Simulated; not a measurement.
A nudged elastic band was laid between two geometries of C2H8AlBOSi (14 atoms, charge 0, multiplicity 1).

All numbers below come from RKS PBE-D4/STO-3G.

```json
{"movable images": "5", "climbing image": "yes", "spring": "5.0 eV/Å²", "optimiser": "quadratic models (default)", "start path": "IDPP", "force threshold": "0.05 eV/Å", "iteration limit": "60", "end points": "relaxed"}
```

First end point:

```xyz
14
Properties=species:S:1:pos:R:3
C -0.188 -1.828 0.316
Si 1.161 -0.655 -0.289
C 0.543 1.113 -0.216
B -0.824 1.343 -1.035
O -1.881 1.420 -0.142
Al -0.691 1.507 1.176
H -1.102 -1.741 -0.296
H -0.469 -1.624 1.364
H 0.142 -2.878 0.268
H 1.554 -1.054 -1.636
H 2.326 -0.825 0.573
H 1.380 1.796 -0.446
H -0.991 1.450 -2.202
H -0.972 1.947 2.595
```

Last end point:

```xyz
14
Properties=species:S:1:pos:R:3
C 0.146 -1.866 -1.300
Si 0.848 -0.713 0.013
C 0.095 1.002 -0.039
B -1.450 1.037 0.415
O -1.536 1.555 1.697
Al 0.172 2.027 1.561
H 0.324 -1.472 -2.314
H -0.942 -1.992 -1.178
H 0.611 -2.865 -1.242
H 2.296 -0.637 -0.161
H 0.616 -1.300 1.328
H 0.333 1.466 -1.013
H -2.416 0.711 -0.187
H 0.891 3.018 2.449
```

(1) What changes between the two ends?

(2) What energy profile does the band end with?

(3) What is the geometry of the highest image?

(4) What are the harmonic wavenumbers there?

Answers

(1) No bond is made or broken. The dihedral H10–Si2–C3–Al6 goes from 153 to -81°.

(2) The forces met the threshold. The highest image is number 3 of 0 to 6, 1.9 kcal/mol above the first end and 1.8 kcal/mol above the last; the last end lies 0.2 kcal/mol above the first. A vibrational analysis at the climbing image gives one clearly imaginary mode, 59i cm⁻¹: a first-order saddle point. Limits of this set-up: minimal basis.

```tsv
image	path coordinate (Å)	energy (kcal/mol)	dihedral H10–Si2–C3–Al6 (°)
0	0.00	0.0	153
1	1.15	0.4	173
2	2.30	1.3	-165
3	3.45	1.9	-142
4	4.52	1.5	-121
5	5.60	0.6	-100
6	6.68	0.2	-81
```

(3) 
```xyz
14
Properties=species:S:1:pos:R:3
C -0.207 -1.969 -0.489
Si 1.099 -0.652 -0.152
C 0.400 1.097 -0.187
B -1.204 1.168 -0.324
O -1.748 1.549 0.893
Al -0.100 1.912 1.456
H -0.658 -1.839 -1.486
H -1.025 -1.926 0.251
H 0.229 -2.981 -0.445
H 2.172 -0.790 -1.129
H 1.683 -0.952 1.154
H 0.970 1.680 -0.931
H -1.888 0.963 -1.268
H 0.263 2.709 2.689
```

(4) 59i, 80, 140, 164, 201, 312, 488, 532, 612, 633, 678, 758, 776, 810, 844, 859, 959, 1008, 1017, 1037, 1087, 1108, 1155, 1217, 1365, 1479, 1660, 1662, 2419, 2563, 2608, 2937, 3250, 3287, 3413, 3421 cm⁻¹.

The run took 2.3 min on 1 thread of Arm Neoverse V1, with other jobs on the host, peak memory 0.11 GiB.
